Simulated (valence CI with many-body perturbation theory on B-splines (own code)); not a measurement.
Md62+ in brief

Computed by configuration interaction combined with many-body perturbation theory (CI+MBPT): three valence electrons over a frozen Dirac-Fock core [Kr], a basis of 7 s, 7 p, 8 d, 6 f, 4 g, 1 h functions for each j, with the one-electron correlation potential Σ1 (screened to all orders), the two-electron term Σ2, the three-electron term Σ3, Breit, model QED; selected single and double excitations, second order for the rest, scaled by the run's own slope (own B-spline code, finite nucleus).

The last digits are not significant, and no measured levels were compared; by estimate large intervals hold to a few tenths of a per cent, small ones and those within an open d or f shell to about a per cent. The list stops below the first excitations out of the core. Only levels of the ground parity were solved; by the run's estimate the other parity begins above the list, which can be wrong where configurations are misplaced.

Levels are named by their leading jj configuration (3d3/2^4 stands for four electrons in 3d with j = 3/2), which in mixed levels can hold well under half, so a name can repeat and another be missing.

Rates and lifetimes use the calculated energies. Strong lines usually hold to 10 to 20 %, long lifetimes can be off by a factor of two.

(1) What is the ground level?

(2) How well does LS coupling describe the low levels?

(3) What is the ionisation energy?

## Answers

(1) (4d3/2^3) J=3/2, composition 43 % 4d³ ²D + 38 % 4d³ ⁴F + 13 % 4d³ ²P, g = 0.758.

(2) Among the lowest 16 levels the leading LS term, summed over configurations, holds 59 % on average. For single configurations the figures are 58 % in LS and 100 % in jj coupling. Terms mix most in the J = 3/2 level at 750350 cm⁻¹, where the leading one holds 38 %.

(3) 4195.8 eV; NIST lists 4194 ± 15 eV (theoretical).

The run behind this took 42 s of wall time on one thread of Arm Neoverse V1. The host was shared with other jobs, which can slow a run.
